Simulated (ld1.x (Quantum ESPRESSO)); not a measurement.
## Transferability test, RRKJ potential for Tb (Z = 65)

```json
{
 "Element": "Tb (Z = 65)",
 "Generator": "ld1.x (Quantum ESPRESSO) 7.5",
 "Type": "norm-conserving RRKJ (Kleinman–Bylander form)",
 "Functional": "PBE",
 "Relativity": "scalar-relativistic",
 "Frozen core": "[Kr] 4d10",
 "Valence charge": "19",
 "Reference configuration": "4f9 5s2 5p6 5d0 6s1.75 6p0.25",
 "Partial waves": "5p (bound): rc 1.90 bohr; 5d (bound, empty): rc 2.20 bohr; 4f (bound): rc 1.30 bohr; 5s (bound): rc 1.70 bohr",
 "Local potential": "the s channel",
 "Core correction": "a·sin(br)/r model core, default radius (core density twice the valence density)",
 "rho0": "0.005"
}
```

Occupied shells without a wave of their own: 6p, 6s. They enter only through the test configuration that unscreens the potential, and ld1.x also counts them in the model core charge.

Energies are relative to the spin-unpolarised reference configuration 4f9 5s2 5p6 5d0 6s1.75 6p0.25; without spin polarisation the order of configurations can differ from experiment. Not all tests gave a result: 1 of 7 tests not solved or not reliable. Left out of the table: 4f10 5s2 5p6 5d0 6s0 6p0 (solver errors, printed error -3320 eV).

ld1.x takes every shell without a wave as core, so the model core holds the 6p, 6s electrons as well and exchange and correlation see them twice. This cancels in the reference configuration, but the file is broken for other ones, and its errors say nothing about a proper core correction.

```tsv
valence configuration	charge	ΔE all-electron (eV)	error AE − PS (meV)
4f9 5s2 5p6 5d0 6s2 6p0	0	-0.638	+39
4f9 5s2 5p6 5d0 6s1 6p0	+1	5.525	-315
4f9 5s2 5p6 5d0 6s0 6p0	+2	17.049	-1093
4f9 5s2 5p6 5d0 6s0 6p1	+1	8.894	-528
4f8 5s2 5p6 5d0 6s2 6p0	+1	9.412	+203
4f8 5s2 5p6 5d1 6s2 6p0	0	3.464	+95
```

Levels in the configuration 4f8 5s2 5p6 5d1 6s2 6p0:

```tsv
level	all-electron (eV)	pseudo (eV)
4f	-8.970	-8.815
5s	-51.274	-51.327
5p	-27.889	-27.814
5d	-2.423	-2.304
6s	-4.194	-4.399
```

Run time: the calculation behind this took 2.9 s of wall time on one thread (processor not recorded).
